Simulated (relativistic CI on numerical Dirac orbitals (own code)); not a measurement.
Forbidden lines of Sg46+

These numbers are calculated, not measured: Dirac-Coulomb-Breit CI, separate exchange-only KLI orbitals for each configuration, QED by a radiative potential, unscaled Slater integrals (own radial code, finite nucleus).

Configurations in the expansion (outside the closed core [Ar] 3d10 4s2): 4p⁶4d¹⁰4f¹⁴, 4p⁶4d¹⁰4f¹³5s, 4p⁶4d¹⁰4f¹²5s², 4p⁶4d¹⁰4f¹³5p, 4p⁶4d¹⁰4f¹²5s5p, 4p⁶4d¹⁰4f¹³5d, 4p⁶4d⁹4f¹⁴5s, 4p⁶4d¹⁰4f¹²5p², 4p⁶4d¹⁰4f¹²5s5d, 4p⁶4d⁹4f¹³5s², 4p⁶4d¹⁰4f¹³5f, 4p⁶4d¹⁰4f¹²5p5d, 4p⁶4d⁹4f¹³5s5p, 4p⁶4d⁹4f¹⁴5p, 4p⁶4d¹⁰4f¹³6s, 4p⁶4d¹⁰4f¹³5g, 4p⁶4d¹⁰4f¹²5d², 4p⁶4d⁹4f¹³5p², 4p⁶4d⁹4f¹³5s5d, 4p⁶4d⁸4f¹⁴5s², 4p⁶4d¹⁰4f¹³6p, 4p⁶4d⁹4f¹⁴5d, 4p⁵4d¹⁰4f¹³5s², 4p⁶4d¹⁰4f¹³6d, 4p⁵4d¹⁰4f¹⁴5s, 4p⁶4d⁹4f¹³5p5d, 4p⁶4d⁸4f¹⁴5s5p, 4p⁵4d¹⁰4f¹³5s5p, 4p⁶4d¹⁰4f¹³6f, 4p⁶4d⁹4f¹⁴5f, 4p⁶4d¹⁰4f¹³7s, 4p⁶4d⁹4f¹³5d², 4p⁶4d⁸4f¹⁴5p², 4p⁶4d⁸4f¹⁴5s5d, 4p⁵4d¹⁰4f¹⁴5p, 4p⁶4d⁹4f¹⁴6s. Levels of other configurations are missing.

| λ vac (nm) | Lower | Upper | Type | A (s⁻¹) | E lower (eV) | E upper (eV) |
| --- | --- | --- | --- | --- | --- | --- |
| 1.8381 | 4p⁶4d¹⁰4f¹³5s ³F°2 [4] | 4p⁶4d¹⁰4f¹²5s5p ³P°0 [221] | E2 | 2.48e+08 | 364.32 | 1038.85 |
| 1.9180 | 4p⁶4d¹⁰4f¹³5s ³F°4 [2] | 4p⁶4d¹⁰4f¹²5s5p ³P°2 [129] | E2 | 3.50e+08 | 336.84 | 983.26 |
| 1.9360 | 4p⁶4d¹⁰4f¹³5s ³F°4 [2] | 4p⁶4d¹⁰4f¹²5s5p ³H°6 [126] | E2 | 4.63e+07 | 336.84 | 977.26 |
| 1.9381 | 4p⁶4d¹⁰4f¹³5s ¹F°3 [3] | 4p⁶4d¹⁰4f¹²5s5p ³F°2 [127] | E2 | 2.81e+08 | 337.97 | 977.68 |
| 1.9391 | 4p⁶4d¹⁰4f¹³5s ³F°4 [2] | 4p⁶4d¹⁰4f¹²5s5p ³F°4 [123] | E2 | 2.48e+08 | 336.84 | 976.22 |
| 1.9425 | 4p⁶4d¹⁰4f¹³5s ³F°4 [2] | 4p⁶4d¹⁰4f¹²5s5p ³G°4 [122] | E2 | 1.09e+08 | 336.84 | 975.10 |
| 1.9460 | 4p⁶4d¹⁰4f¹³5s ¹F°3 [3] | 4p⁶4d¹⁰4f¹²5s5p ³G°4 [122] | E2 | 5.59e+08 | 337.97 | 975.10 |
| 2.5397 | 4p⁶4d¹⁰4f¹³5s ³F°2 [4] | 4p⁶4d¹⁰4f¹²5s5p ³P°0 [99] | E2 | 1.35e+08 | 364.32 | 852.50 |
| 2.6240 | 4p⁶4d¹⁰4f¹³5s ³F°2 [4] | 4p⁶4d¹⁰4f¹²5s5p ³F°2 [86] | E2 | 4.95e+07 | 364.32 | 836.82 |
| 2.6699 | 4p⁶4d¹⁰4f¹³5s ³F°4 [2] | 4p⁶4d¹⁰4f¹²5s5p ⁵I°5 [48] | E2 | 1.74e+07 | 336.84 | 801.22 |
| 6.2900 | 4p⁶4d¹⁰4f¹²5s5p ⁵G°6 [31] | 4p⁶4d¹⁰4f¹²5s5p ⁵I°8 [118] | E2 | 8.88e+06 | 774.02 | 971.13 |
| 6.2980 | 4p⁶4d¹⁰4f¹²5s5p ³K°6 [64] | 4p⁶4d¹⁰4f¹²5s5p ³K°8 [167] | E2 | 5.54e+06 | 812.71 | 1009.57 |
| 6.3284 | 4p⁶4d¹⁰4f¹²5s5p ³D°1 [44] | 4p⁶4d¹⁰4f¹²5s5p ³P°0 [133] | M1 | 3.18e+07 | 790.48 | 986.40 |
| 6.4897 | 4p⁶4d¹⁰4f¹³5d ³H°6 [72] | 4p⁶4d¹⁰4f¹²5s5p ³K°8 [167] | E2 | 9.58e+05 | 818.52 | 1009.57 |
| 6.5184 | 4p⁶4d¹⁰4f¹²5s5p ³K°7 [74] | 4p⁶4d¹⁰4f¹²5s5p ³K°8 [167] | E2 | 3.44e+06 | 819.37 | 1009.57 |
| 6.5184 | 4p⁶4d¹⁰4f¹²5s5p ³K°7 [74] | 4p⁶4d¹⁰4f¹²5s5p ³K°8 [167] | M1 | 3.11e+07 | 819.37 | 1009.57 |
| 6.5230 | 4p⁶4d¹⁰4f¹²5s5p ³I°7 [33] | 4p⁶4d¹⁰4f¹²5s5p ⁵I°8 [118] | E2 | 3.55e+06 | 781.06 | 971.13 |
| 6.5230 | 4p⁶4d¹⁰4f¹²5s5p ³I°7 [33] | 4p⁶4d¹⁰4f¹²5s5p ⁵I°8 [118] | M1 | 3.09e+07 | 781.06 | 971.13 |
| 6.5318 | 4p⁶4d¹⁰4f¹²5s5p ³H°6 [76] | 4p⁶4d¹⁰4f¹²5s5p ³K°8 [167] | E2 | 4.57e+06 | 819.75 | 1009.57 |
| 6.5421 | 4p⁶4d¹⁰4f¹²5s5p ³H°6 [34] | 4p⁶4d¹⁰4f¹²5s5p ⁵I°8 [118] | E2 | 2.76e+06 | 781.62 | 971.13 |

Terms are leading LS components. Brackets give the number of a level in order of energy, since labels repeat. The list gives strong lines, with weight on those to low levels, among the lowest 400 of 4990 levels, so that lines to higher ones, which can be the strongest, are missing. Levels whose partners in the same complex of configurations lie outside the list can be far off, and so can their lines. Rates are taken at the computed energies, electric ones in the length gauge.

At this charge energies of transitions that change n are usually good to better than 1 %, and those within a shell (Δn = 0) to a few per cent.

Q: From the table, what is the radiative lifetime of 4p⁶4d¹⁰4f¹²5s5p ³K°8?

A: The listed rates from this level add up to about 4.56e+07 s⁻¹, 99 % of its decay; with all channels τ = 2.18e-08 s.

LS names give the leading component of a level, which can be under half, so a name can repeat, a term be missing and a line seem to break the LS rules.

The calculation behind this took 7 s of wall time on one thread (processor not recorded).
